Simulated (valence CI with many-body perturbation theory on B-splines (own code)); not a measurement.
# Ra25+: key properties

Computed by configuration interaction combined with many-body perturbation theory (CI+MBPT): three valence electrons over a frozen Dirac-Fock core [Kr] 4d10 4f14, a basis of 11 s, 11 p, 9 d, 7 f, 5 g, 2 h, 1 i functions for each j, with the one-electron correlation potential Σ1, the two-electron term Σ2, the three-electron term Σ3, Breit, model QED; selected CI, second order for the rest (own B-spline code, finite nucleus).

No measured spectrum was set against this ion. As an estimate, levels hold to about 250 cm⁻¹ or 0.2 % of their energy and the worst to 1 %, as in measured heavy ions of charge 2 to 7. The list stops below the first excitations out of the core.

Levels are named by their leading jj configuration (3d3/2^4 stands for four electrons in 3d with j = 3/2), which in mixed levels can hold well under half, so a name can repeat and another be missing.

Rates and lifetimes use the calculated energies. Strong lines usually hold to 10 to 20 %, long lifetimes can be off by a factor of two.

Q: What is the ground level?

A: (5s^2 5p1/2) J=1/2, composition 100 % 5s2 5p 2P°, g = 0.663.

Q: What is the ionisation energy?

A: 754.22 eV; NIST lists 770 ± 40 eV (theoretical).

Q: Name the longest-lived excited levels whose lifetime is computed, and their main decay.

A: (5s^2 5p3/2) J=3/2 at 416990 cm⁻¹ lives 1.40 μs, mostly by M1 to (5s^2 5p1/2) J=1/2.

Q: Where does the other parity begin?

A: At (5s 5p1/2^2) J=1/2, 470520 cm⁻¹.

Q: Among levels below 958830 cm⁻¹, which E1 lines absorb most strongly from the ground level?

A: to (5s 5p1/2 5p3/2) J=3/2 at 10.90 nm, f = 0.649; to (5s 5p1/2 5p3/2) J=1/2 at 10.80 nm, f = 0.573; to (5s 5p1/2^2) J=1/2 at 21.25 nm, f = 0.118.

Q: How well does LS coupling describe the low levels?

A: Among the lowest 7 levels the leading LS term, summed over configurations, holds 78 % on average. For single configurations the figures are 77 % in LS and 98 % in jj coupling. Terms mix most in the J = 1/2 level at 470520 cm⁻¹, where the leading one holds 58 %.

Run time: the run behind this took 45 s of wall time on one thread of AMD EPYC 9R45 (Zen 5). The host was shared with other jobs.
